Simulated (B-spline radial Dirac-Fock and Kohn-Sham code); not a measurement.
# Np³⁺: photoemission with 1420 eV photons

System: Np³⁺, [Rn] 5f4.

Method: independent-particle photoionisation in a Dirac-Hartree-Slater potential with a Latter tail, all multipoles, thresholds from Dirac-Fock ΔSCF. Computed with an atomic code on a B-spline grid. The asymmetry parameter β is from the dipole term alone. Kinetic energies are from the vacuum level. Open shells are spread statistically over j, without multiplet splitting.

The last column is dσ/dΩ = σ/(4π) · [1 + β P₂(cos θ)] at θ = 0° from the polarisation vector of linearly polarised light.

| subshell | electrons | binding (eV) | kinetic (eV) | σ (kb) | β | dσ/dΩ (kb/sr) |
| --- | --- | --- | --- | --- | --- | --- |
| 4p1/2 | 2 | 1368.5 | 51.54 | 22.4 | -0.45 | 0.990 |
| 4p3/2 | 4 | 1122.5 | 297.5 | 118 | 0.54 | 14.5 |
| 4d3/2 | 4 | 850.7 | 569.3 | 167 | 0.46 | 19.4 |
| 4d5/2 | 6 | 805.6 | 614.4 | 258 | 0.81 | 37.0 |
| 4f5/2 | 6 | 446.2 | 973.8 | 349 | 0.88 | 52.3 |
| 4f7/2 | 8 | 434.8 | 985.2 | 446 | 0.91 | 67.6 |
| 5s | 2 | 373.8 | 1046.2 | 11.2 | 1.60 | 2.32 |
| 5p1/2 | 2 | 305.1 | 1114.9 | 9.85 | 1.29 | 1.80 |
| 5p3/2 | 4 | 246.9 | 1173.1 | 34.3 | 1.25 | 6.15 |
| 5d3/2 | 4 | 143.2 | 1276.8 | 36.0 | 1.01 | 5.77 |
| 5d5/2 | 6 | 134.4 | 1285.6 | 53.1 | 1.25 | 9.52 |
| 5f5/2 | 1.71 | 31.65 | 1388.3 | 8.13 | 1.06 | 1.33 |
| 5f7/2 | 2.29 | 30.75 | 1389.3 | 10.2 | 1.07 | 1.68 |
| 6s | 2 | 81.45 | 1338.6 | 2.52 | 1.63 | 0.527 |
| 6p1/2 | 2 | 59.14 | 1360.9 | 1.95 | 1.40 | 0.374 |
| 6p3/2 | 4 | 48.79 | 1371.2 | 5.96 | 1.33 | 1.10 |

Branching ratios of the spin-orbit partners (statistical value in brackets): 4p 5.26 (2.00), 4d 1.54 (1.50), 4f 1.28 (1.33), 5p 3.48 (2.00), 5d 1.48 (1.50), 5f 1.25 (1.33), 6p 3.05 (2.00).

Run: 12 s of CPU time on 1 thread of Neoverse-N1 (shared host), peak memory 0.52 GiB.
